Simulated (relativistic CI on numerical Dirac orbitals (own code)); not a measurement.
**Ac⁹⁺: sensitivity of the levels to the model**

Base calculation: Dirac-Coulomb-Breit CI, KLI orbitals optimised for each configuration, model QED, unscaled Slater integrals.

Configuration list (outside the closed core [Xe] 4f14): 5d10 6s2, 5d10 6s 6p, 5d10 6s 6d, 5d10 6s 5f, 5d10 6s 6f, 5d9 6s2 5f, 5d10 6p 6d, 5d10 6s 6g, 5d10 6s 7s, 5d10 5f 6d, 5d9 6s2 6p, 5d10 6s 7p, 5d9 6s2 5g, 5d10 5g 6p, 5d10 6s 5g, 5d10 6s 7d, 5d10 6s 8s, 5d10 5f 5g, 5d10 6p 6g, 5d10 6s 8p, 5d10 6p2, 5d9 5f 6p2, 5d10 5f2, 5d9 5f3, 5d10 5f 6p, 5d9 5f2 6p, 5d10 6d2, 5d9 5f 6d2, 5d10 6f2, 5d9 5f 6f2, 5d10 5g2, 5d9 5f 5g2. Double excitations out of closed p, d and f shells are left out; levels of such configurations are missing from the list, as are those of other unlisted configurations, and high levels can miss mixing partners. Some configurations lack a partner that the ground configuration has and come out too high, among them 5d9 6s2 6p, 5d9 6s2 5g.

Variants: (1) Breit term removed. Shifts of the energy above 5d10 6s2 1S_0, in cm⁻¹, for the lowest level and the first level of each name with at least 55 % of one term (blank where a level changes its place among those of its configuration and J or its character, or is not in the variant):

```
           Level    Base   Δ(1)
   5d10 6s2 1S_0       0      0
5d10 6s 6p 3P°_0  118285   -723
5d10 6s 6p 3P°_1  128096   -666
5d10 6s 6p 3P°_2  198792   +160
5d10 6s 6p 1P°_1  223737   +215
5d10 6s 5f 3F°_2  296146  +1204
5d10 6s 5f 3F°_3  297543  +1278
5d10 6s 5f 3F°_4  300190  +1460
   5d10 6p2 3P_0  302423  -1402
5d10 6s 5f 1F°_3  310772  +1387
   5d10 6p2 1D_2  368339   -426
   5d10 6p2 3P_1  368411   -528
 5d10 6s 6d 3D_1  428567   +508
 5d10 6s 6d 3D_3  439219   +711
 5d10 5f 6p 3G_3  450613   +517
   5d10 6p2 1S_0  471537   +366
 5d10 6s 7s 3S_1  520750   +487
 5d10 5f 6p 3F_4  530576  +1553
 5d10 6s 7s 1S_0  532338   +507
 5d10 5f 6p 3G_5  534057  +1667
5d9 6s2 6p 3P°_2  536491  -1531
 5d10 5f 6p 3D_2  536814  +1402
```

At this charge transitions that keep the count of f electrons are usually good to a few per cent. Levels and lines within the n = 5 or 6 shells can be off by up to 10 % or somewhat more, and those that change n by about 2 %, since core polarisation is missing. Levels that differ in their count of f electrons can be misplaced by several ten thousand cm⁻¹, since the correlation energy of f electrons is missing or only estimated; rates across such gaps can be off by orders of magnitude.

Ionisation energy from one configuration of each of the two ions, the ground ones as tabulated or assumed: base 144.028 eV; Breit term removed 144.136 eV. The NIST ASD value (theoretical) is 143.9 ± 2.2 eV.

LS names give the leading component of a level, which can be under half, so a name can repeat, a term be missing and a line seem to break the LS rules.

Cost: of two timed runs behind this, the shorter took 8.2 s of wall time and the longer 11 s, on one thread of Arm Neoverse V2. The hosts were shared with other jobs.
